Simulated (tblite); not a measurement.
Compound: C3H9FSSi.
SMILES with atom numbers: `[F:1][CH2:2][S:3][CH2:4][CH2:5][SiH3:6]` (hydrogens: H7, H8 on C2; H9, H10 on C4; H11, H12 on C5; H13, H14, H15 on Si6)

Computed with GFN2-xTB (tblite), gas phase: L-BFGS steps from a force-field or distance-geometry start until the largest atomic force falls under 0.01 eV/Å.

At the end of the run (lengths in Å): S3–C4 1.825, C2–S3 1.810, F1–C2 1.365, C5–Si6 1.911, C2–H7 1.092, C5–H11 1.092, C4–H10 1.090, C2–S3–C4 100.5°, C4–C5–Si6 112.9°, S3–C4–C5 113.1°, F1–C2–S3 113.0°, F1–C2–S3–C4 -79°, C2–S3–C4–C5 68°, S3–C4–C5–Si6 51°, H9–C4–C5–Si6 173°, H11–C5–C4–S3 174°.

Question: These geometries were met on the way; a selection of coordinates is given. Order them by energy above the end point, lowest first.
A. S3–C4 1.838, C2–S3 1.817, F1–C2 1.359, C5–Si6 1.905, C2–H7 1.086, C5–H11 1.090, C4–H10 1.093, C2–S3–C4 103.1°, C4–C5–Si6 111.9°, S3–C4–C5 111.2°, F1–C2–S3 113.7°, F1–C2–S3–C4 -69°, C2–S3–C4–C5 111°, S3–C4–C5–Si6 93°, H9–C4–C5–Si6 -148°, H11–C5–C4–S3 -146°
B. S3–C4 1.800, C2–S3 1.778, F1–C2 1.404, C5–Si6 1.876, C2–H7 1.122, C5–H11 1.115, C4–H10 1.109, C2–S3–C4 114.8°, C4–C5–Si6 106.4°, S3–C4–C5 111.2°, F1–C2–S3 113.1°, F1–C2–S3–C4 -70°, C2–S3–C4–C5 109°, S3–C4–C5–Si6 101°, H9–C4–C5–Si6 -133°, H11–C5–C4–S3 -139°
C. S3–C4 1.872, C2–S3 1.853, F1–C2 1.351, C5–Si6 1.906, C2–H7 1.090, C5–H11 1.087, C4–H10 1.089, C2–S3–C4 110.4°, C4–C5–Si6 107.7°, S3–C4–C5 111.8°, F1–C2–S3 113.9°, F1–C2–S3–C4 -66°, C2–S3–C4–C5 108°, S3–C4–C5–Si6 98°, H9–C4–C5–Si6 -136°, H11–C5–C4–S3 -140°
D. S3–C4 1.832, C2–S3 1.816, F1–C2 1.362, C5–Si6 1.903, C2–H7 1.090, C5–H11 1.093, C4–H10 1.091, C2–S3–C4 99.6°, C4–C5–Si6 113.3°, S3–C4–C5 113.3°, F1–C2–S3 112.3°, F1–C2–S3–C4 -64°, C2–S3–C4–C5 110°, S3–C4–C5–Si6 82°, H9–C4–C5–Si6 -161°, H11–C5–C4–S3 -158°
E. S3–C4 1.836, C2–S3 1.815, F1–C2 1.363, C5–Si6 1.908, C2–H7 1.092, C5–H11 1.095, C4–H10 1.091, C2–S3–C4 100.7°, C4–C5–Si6 114.0°, S3–C4–C5 112.4°, F1–C2–S3 112.3°, F1–C2–S3–C4 -58°, C2–S3–C4–C5 101°, S3–C4–C5–Si6 64°, H9–C4–C5–Si6 -177°, H11–C5–C4–S3 -175°

Answer: E (0.075 eV), D (0.124 eV), A (0.204 eV), C (0.347 eV), B (0.608 eV).

```json
{"step": "53", "E above end (eV)": "0.075", "rms distance from the end, all atoms (Å)": "0.627", "largest force (eV/Å)": "0.078", "rms shift of all bonds from the end (Å)": "0.004"}
{"step": "36", "E above end (eV)": "0.124", "rms distance from the end, all atoms (Å)": "0.856", "largest force (eV/Å)": "0.153", "rms shift of all bonds from the end (Å)": "0.004"}
{"step": "12", "E above end (eV)": "0.204", "rms distance from the end, all atoms (Å)": "0.961", "largest force (eV/Å)": "0.312", "rms shift of all bonds from the end (Å)": "0.006"}
{"step": "4", "E above end (eV)": "0.347", "rms distance from the end, all atoms (Å)": "0.987", "largest force (eV/Å)": "0.679", "rms shift of all bonds from the end (Å)": "0.018"}
{"step": "0", "E above end (eV)": "0.608", "rms distance from the end, all atoms (Å)": "0.992", "largest force (eV/Å)": "1.633", "rms shift of all bonds from the end (Å)": "0.022"}
```

Rows stand in the order of the answer.

The GFN2-xTB geometry optimisation behind this (15 atoms in its input) took 1.6 s of wall time on one thread of Arm Neoverse N1, with a peak memory of 0.18 GiB. The host was shared with other jobs.
